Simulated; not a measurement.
**Energy profile**

The step: CH₆Si ([CH3][SiH3]) + H₂O + HF → SiH₃F ([F][SiH3]) + CH₄ + H₂O; bonds formed: Si1–F7, C2–H8, H6–O9; bonds broken: Si1–C2, H6–F7, H8–O9 (atoms numbered as in the saddle structure below).

```tsv
atom	x (Å)	y (Å)	z (Å)
Si1	-0.0955	1.2045	0.0185
C2	1.1409	-0.3993	-0.3344
H3	0.4723	1.7458	-1.2808
H4	-1.5264	1.1560	-0.4197
H5	0.3981	2.2702	0.9285
H6	-1.1751	-0.8724	0.9797
F7	-0.6298	0.3132	1.5424
H8	-0.1765	-0.9562	-0.2026
O9	-1.1447	-1.5551	0.1988
H10	1.4020	-0.5190	-1.3837
H11	1.3567	-1.3154	0.2308
H12	1.8774	0.2963	0.0951
H13	-1.8994	-1.3686	-0.3724
```

Electronic energies by CCSD(T) at an estimated basis limit (MP2 extrapolated from triple and quadruple zeta, plus CCSD(T) − MP2 in triple zeta), on PBE0-D4/def2-TZVP structures; CH₉FOSi, singlet; no counterpoise correction. Program: an electronic-structure code. Basis: def2-TZVPP and def2-QZVPP. Cores are frozen in the correlated methods. Extrapolation: Hartree–Fock as exp(−7.88 √X), correlation as X^−2.97.

Task: Give the profile in eV, counted from the separated reactants. (To be estimated.)

Result: By the calculation:
| point | eV |
| --- | --- |
| separated: CH₆Si (linked as [CH3][SiH3]; Si1, C2, H3, H4, H5, H10, H11, H12; singlet) + HF (H6, F7; singlet) + H₂O (H8, O9, H13; singlet) | 0.000 |
| start structure | -0.504 |
| saddle | 1.565 |
| end structure | -1.568 |
| separated: SiH₃F (linked as [F][SiH3]; Si1, H3, H4, H5, F7; singlet) + CH₄ (C2, H8, H10, H11, H12; singlet) + H₂O (H6, O9, H13; singlet) | -1.378 |

T1 diagnostic: at most 0.011.

For scale, one of the runs: CCSD(T)/def2-TZVPP, 261 basis functions, launched by `dft run in.yaml --threads 8 --pin off --events-out ev --progress --plain --max-ram 19148MiB`. Hardware: 8 CPU threads of an Arm Neoverse V2, shared host. Wall time 95 s; peak host memory 6.4 GiB.
